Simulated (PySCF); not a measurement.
Match the calculated data to a structure.

All candidates are C6H13OP.

| technique | computed result |
| --- | --- |
| 13C NMR | chemical shifts (computed TMS as zero) by class: 205.0 (1 C), 66.2 (1 C), 36.2 (1 C), 33.2 (1 C), 29.6 (1 C), 25.3 (1 C) ppm [GIAO PBE0/pcSseg-1] |
| Triplet | lowest triplet excitation (Tamm–Dancoff): 2.67 eV [TDA PBE0/def2-SVPD] |
| Rotational structure | rotational constants A, B, C: 2.819, 0.964, 0.860 GHz [PBE0-D3(BJ)/def2-SVP] |
| Polarisability | 108.5 au [PBE0/def2-SVPD] |
| 1H NMR | chemical shifts (computed TMS as zero) by class: 3.67 (2 H), 2.32 (3 H), 2.28 (3 H), 1.86 (2 H), 1.61 (2 H), -1.00 (1 H) ppm [GIAO PBE0/pcSseg-1] |
| UV, first state | lowest singlet excitation: 4.56 eV (272 nm, f = 0.027) [TDDFT PBE0/def2-SVPD] |
| Dipole | 3.12 D [PBE0/def2-SVPD] |

Gas-phase values; electronic properties from PySCF, density fitting. Levels stand in brackets. Geometry: PBE0-D3(BJ)/def2-SVP, one conformer, isolated molecule. NMR classes are plain means over equivalent atoms (diastereotopic ones count apart unless rotation or inversion swaps them), as if these changed places fast.

Problem. Which candidate is it?
A. `CC(C)=PCCCO`
B. `C[C@@H]1CCCC[P@H]1=O`
C. `COCCPC1CC1`

Solution. A. It is `CC(C)=PCCCO`. Numbering: `[CH3:1][C:2]([CH3:3])=[P:4][CH2:5][CH2:6][CH2:7][OH:8]`. 6 carbons fall into 6 classes; from least to most shielded: carbon bonded to 2 C and P [C2] (205.0 ppm), carbinol carbon (C–OH) [C7] (66.2 ppm), chain CH2 carbon [C6] (36.2 ppm), methyl carbon [C1] (33.2 ppm), sp3 carbon bound to phosphorus [C5] (29.6 ppm), methyl carbon [C3] (25.3 ppm). Hydrogen classes from least to most shielded: 2 H on a carbinol carbon (C–OH), C7 (3.67 ppm), 3 H on a methyl carbon, C1 (2.32 ppm), 3 H on a methyl carbon, C3 (2.28 ppm, a mean of values up to 0.7 ppm apart in this geometry), 2 H on an sp3 carbon bound to phosphorus, C5 (1.86 ppm, a mean of values up to 0.7 ppm apart in this geometry), 2 H on a chain CH2 carbon, C6 (1.61 ppm), 1 H on an alcohol oxygen, O8 (-1.00 ppm). S1 is mainly HOMO−1→LUMO (weight 0.84); the largest Löwdin shares of the orbital it empties are 0.57 on the phosphorus bonded to 2 C, 0.12 on the sp3 carbon bound to phosphorus and 0.11 on the carbon bonded to 2 C and P, of the orbital it fills 0.35 on the phosphorus bonded to 2 C, 0.32 on the carbon bonded to 2 C and P, 0.06 on the sp3 carbon bound to phosphorus and 0.05 on a methyl carbon. The optimised geometry has point group C1 and is an asymmetric top.

The others, at the same levels:
- `C[C@@H]1CCCC[P@H]1=O` fails: its computed 13C shifts are 38.1 (1 C), 33.5 (1 C), 31.1 (1 C), 28.9 (1 C), 25.2 (1 C), 16.1 (1 C) ppm, 1H shifts are 6.50 (1 H), 1.88 (1 H), 1.77 (1 H), 1.60 (1 H), 1.49 (1 H), 1.41 (1 H), 1.25 (1 H), 1.22 (3 H), 1.20 (1 H), 1.09 (1 H), 0.90 (1 H) ppm and rotational constant A is 2.227 GHz (against 2.819 GHz).
- `COCCPC1CC1` fails: it has 5 carbon classes against 6; its computed 13C shifts are 72.7 (1 C), 59.3 (1 C), 26.9 (1 C), 5.8 (2 C), 4.4 (1 C) ppm, 1H shifts are 4.26 (1 H), 3.30 (2 H), 3.25 (3 H), 1.78 (2 H), 0.68 (1 H), 0.64 (2 H), 0.24 (2 H) ppm and rotational constant A is 5.886 GHz (against 2.819 GHz).

Each candidate is one conformer, not necessarily the lowest. The conformers computed, where there is a choice (atom-mapped SMILES and torsion angles):
- `[CH3:1][C:2]([CH3:3])=[P:4][CH2:5][CH2:6][CH2:7][OH:8]`: C2–P4–C5–C6 82°, P4–C5–C6–C7 70°, C5–C6–C7–O8 -55°, H–O8–C7–C6 -53°
- `[CH3:1][O:2][CH2:3][CH2:4][PH:5][CH:6]1[CH2:7][CH2:8]1`: C1–O2–C3–C4 -177°, O2–C3–C4–P5 59°, C3–C4–P5–C6 -179°, C4–P5–C6–C7 -94°

The conformers of `C[C@@H]1CCCC[P@H]1=O` aren't listed.

Wall times with 21 atoms in the input: PBE0/pcSseg-1 NMR shielding (3 runs), 35 to 48 s each; PBE0-D3(BJ)/def2-SVP geometry optimisation (3 runs), 2 to 2.2 min each; TDDFT PBE0/def2-SVPD, 4.6 min. They ran on one thread of various Arm Neoverse and Intel Xeon processors. This isn't a like-for-like benchmark. The hosts were shared, so the times are rough.
